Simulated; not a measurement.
Reactions of C2H8Si, SMILES `CC[SiH3]`.

Program: an electronic-structure code. Geometries: PBE0-D4/def2-TZVP. ΔE: electronic, gas phase. CBS: MP2 limit from def2 TZ/QZ plus the TZ coupled-cluster correction, frozen cores. This one scheme is used for every species. DFT in def2-TZVPP. B3LYP here is the variant with VWN-RPA as its local correlation; programs differ in this. Elements past krypton have def2 core potentials. For Au, Ga, Ge, Mg, Te outer-core shells are correlated without core-valence functions, which leaves a few kJ/mol of doubt a bond. Scalar relativity is left out up to krypton. Each species was taken in one conformer, which may not be the lowest.

```csv
reaction,B3LYP-D4 (kJ/mol)
`CC[SiH3]` + `C[SiH2][TeH]` → `C[SiH2][Te][SiH3]` + ethane,-74
`CC[SiH3]` + `F[SiH2]Cl` → `F[SiH](Cl)C[SiH3]` + CH₄,-78
`CC[SiH3]` + CH₃OH → `CCOC` + SiH₄,49
`CC[SiH3]` + `[OH][Al]([Cl])[Cl]` → `[SiH3][O][Al]([Cl])[Cl]` + ethane,-120
`CC[SiH3]` + `[OH][AlH][SiH3]` → `[SiH3]C[O][AlH][SiH3]` + CH₄,45
`CC[SiH3]` + `F[SiH2]N[SiH2]Cl` → `CN([SiH2]F)[SiH2]Cl` + `C[SiH3]`,25
`CC[SiH3]` + `[SH][Au]` → `C[S][Au]` + `C[SiH3]`,0
`CC[SiH3]` + `[SiH3][O][GeH3]` → `[SiH3][O][GeH2][SiH3]` + ethane,-29
`CC[SiH3]` + `[CH3][GaH2]` → `C[CH2][GaH][CH3]` + SiH₄,8
`CC[SiH3]` + `[OH][Mg][OH]` → `[OH][Mg][O][SiH3]` + ethane,-133
```

**Question.** Give the CCSD(T)/CBS values in the same order. (Estimate.)

**Answer.** The calculation gave: -76, -78, 55, -117, 58, 29, 3, -25, 4, -134 kJ/mol.

Largest T1 diagnostic: 0.025, for `[SH][Au]`, so its coupled-cluster energy is less sure.

Wall times of runs on species here (3 to 14 atoms): PBE0-D4/def2-TZVPP single point (25 runs), 0.25 to 7 s each on 2 to 4 threads, plus one NVIDIA H100 GPU for one of the runs; PBE0-D4/def2-TZVP vibrational analysis (21 runs), 1.7 s to 5.2 min each on 2 to 4 threads, plus one NVIDIA H100 GPU for one of the runs. They ran on various AMD EPYC and Arm Neoverse processors (where recorded). Some hosts and some GPUs were shared, so the times are rough. The program was a development build.
